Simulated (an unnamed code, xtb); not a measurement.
**C4H4Cl2O: which of two isomers lies lower**

Structure I is `C/C(=C/Cl)C(=O)Cl`, a singlet and structure II is `C/C=C(/Cl)C(=O)Cl`, a singlet. Both are isolated molecules in the gas phase, relaxed with r2SCAN-D4/def2-SVP; each stands in its lowest conformer found.

Runs give these differences E(II) − E(I): GFN2-xTB +3.96 kJ/mol; HF/STO-3G +1.19 kJ/mol (at GFN2-xTB geometries); r2SCAN-D4/def2-SVP//GFN2-xTB +6.24 kJ/mol.

Estimate E(II) − E(I) at the level CCSD(T)/def2-SVP + ΔMP2/def2-TZVPP.

Calculated at CCSD(T)/def2-SVP + ΔMP2/def2-TZVPP: E(II) − E(I) = +6.23 kJ/mol, so structure I lies lower.

How the difference moves with the method:

| level | geometry | E(II) − E(I) (kJ/mol) | departure from the last row (kJ/mol) | job, with rough time for the two |
| --- | --- | --- | --- | --- |
| GFN2-xTB | GFN2-xTB | +3.96 | −2.27 | optimisation |
| HF/STO-3G | GFN2-xTB | +1.19 | −5.04 | single point, 2.2 s |
| r2SCAN-D4/def2-SVP//GFN2-xTB | GFN2-xTB | +6.24 | +0.01 | single point, 5.5 s |
| r2SCAN-D4/def2-SVP | r2SCAN-D4/def2-SVP | +5.70 | −0.52 | optimisation, 2.3 min |
| HF/def2-SVP | r2SCAN-D4/def2-SVP | +0.01 | −6.21 | part of the CCSD(T) run |
| MP2/def2-SVP | r2SCAN-D4/def2-SVP | +7.82 | +1.59 | part of the CCSD(T) run |
| CCSD(T)/def2-SVP | r2SCAN-D4/def2-SVP | +4.61 | −1.62 | single point |
| CCSD(T)/def2-SVP + ΔMP2/def2-TZVPP | r2SCAN-D4/def2-SVP | +6.23 |  | single point, 81 s |

As drawn, both hold the same kinds of bond in the same numbers.

HF/STO-3G, HF/def2-SVP find them nearly level. The largest departure from CCSD(T)/def2-SVP + ΔMP2/def2-TZVPP is that of HF/def2-SVP, 6.21 kJ/mol. The last row adds to CCSD(T) the change of the MP2 difference between the two basis sets, here +1.62 kJ/mol.

With thermal terms from frequencies at re-optimised GFN2-xTB minima (ideal gas, soft modes damped towards free rotors, one conformer each, 298.15 K, 1 atm): on the last row, ΔE + ΔZPE = +4.90, ΔH = +5.53, ΔG = +3.52 kJ/mol.

The correlated steps freeze 15 core orbitals. Run with the unnamed code, xtb 6.7.1; the last row on 2 threads of Intel(R) Xeon(R) Processor @ 2.70GHz on a shared host.
